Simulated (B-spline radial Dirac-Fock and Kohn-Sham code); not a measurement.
# Binding energies of Bk²⁵⁺

System: Bk²⁵⁺, 1s2 2s2 2p6 3s2 3p6 3d10 4s2 4p6 4d10 4f14 5s2 5p6 5d4; nuclear rms radius 5.8153 fm (A = 247).

Model: ΔSCF Dirac-Fock with Breit, self-energy and vacuum polarisation, finite nucleus, configuration average. Program: a radial B-spline solver. Correlation and solid-state effects are left out. Energies are counted from the vacuum level.

All terms are in eV, carry their sign (relaxation lowers the binding energy) and add up to the binding energy; ⟨r⟩ is the mean radius of the orbital in the initial state.

| subshell | −ε (Koopmans) | relaxation | Gaunt | retardation | self-energy | vacuum polarisation | binding energy | ⟨r⟩ (bohr) |
| --- | --- | --- | --- | --- | --- | --- | --- | --- |
| K (1s) | 133198.7 | -96.95 | -641.27 | 62.49 | -424.90 | 115.01 | 132213.1 | 0.013 |
| L1 (2s) | 26109.3 | -53.10 | -80.51 | 6.42 | -72.13 | 19.00 | 25929.0 | 0.052 |
| L2 (2p1/2) | 25221.0 | -59.30 | -134.76 | 12.24 | -8.31 | 2.72 | 25033.6 | 0.042 |
| L3 (2p3/2) | 20219.1 | -52.14 | -82.95 | 20.34 | -6.72 | -0.54 | 20097.1 | 0.053 |
| M1 (3s) | 7261.9 | -25.67 | -16.58 | 1.38 | -16.99 | 4.50 | 7208.6 | 0.136 |
| M2 (3p1/2) | 6857.4 | -27.36 | -27.41 | 2.03 | -2.41 | 0.71 | 6803.0 | 0.127 |
| M3 (3p3/2) | 5676.3 | -23.58 | -16.44 | 4.24 | -1.83 | -0.17 | 5638.5 | 0.146 |
| M4 (3d3/2) | 5048.0 | -27.34 | -12.35 | 1.25 | 1.02 | -0.19 | 5010.4 | 0.126 |
| M5 (3d5/2) | 4817.5 | -26.12 | -8.79 | 1.37 | 0.45 | -0.18 | 4784.2 | 0.132 |
| N1 (4s) | 2406.8 | -7.80 | -4.19 | 0.37 | -4.65 | 1.24 | 2391.8 | 0.292 |
| N2 (4p1/2) | 2219.8 | -8.02 | -6.88 | 0.50 | -0.58 | 0.19 | 2205.0 | 0.290 |
| N3 (4p3/2) | 1897.2 | -6.34 | -3.82 | 1.09 | -0.43 | -0.06 | 1887.6 | 0.326 |
| N4 (4d3/2) | 1601.0 | -6.79 | -2.39 | 0.22 | 0.31 | -0.06 | 1592.3 | 0.320 |
| N5 (4d5/2) | 1542.1 | -6.31 | -1.51 | 0.26 | 0.16 | -0.06 | 1534.7 | 0.331 |
| N6 (4f5/2) | 1153.9 | -7.26 | -0.32 | -0.05 | 0.29 | -0.05 | 1146.5 | 0.313 |
| N7 (4f7/2) | 1138.0 | -7.00 | 0.09 | -0.04 | 0.23 | -0.05 | 1131.2 | 0.318 |
| O1 (5s) | 998.5 | -1.15 | -1.23 | 0.11 | -1.34 | 0.36 | 995.2 | 0.581 |
| O2 (5p1/2) | 914.9 | -1.15 | -1.90 | 0.14 | -0.15 | 0.05 | 911.9 | 0.594 |
| O3 (5p3/2) | 822.7 | -0.85 | -1.07 | 0.32 | -0.11 | -0.02 | 820.9 | 0.654 |
| O4,5 (5d) | 692.2 | -0.71 | -0.46 | 0.07 | 0.07 | -0.02 | 691.2 | 0.704 |

For the deepest level, K (1s), the Breit terms make up -0.438 % of the binding energy, QED -0.234 % and orbital relaxation -0.073 %.

Spin-orbit splittings: 2p 4936.5 eV, 3p 1164.5 eV, 3d 226.1 eV, 4p 317.4 eV, 4d 57.63 eV, 4f 15.34 eV, 5p 90.93 eV.

Going to the tabulated ground configuration of the next ion removes an electron from O4,5 (5d), computed at 691.2 eV. NIST lists 700 ± 4 eV as the ionisation energy of this species (theoretical), +8.81 eV from the computed value. Where a p, d or f shell is open in either ion the computed value averages over both j values and all terms, while the table refers to the lowest levels; that difference holds spin-orbit splitting (largest in heavy or highly charged ions), term energies where several electrons share open shells, and correlation, and it can reach 10 % or more.
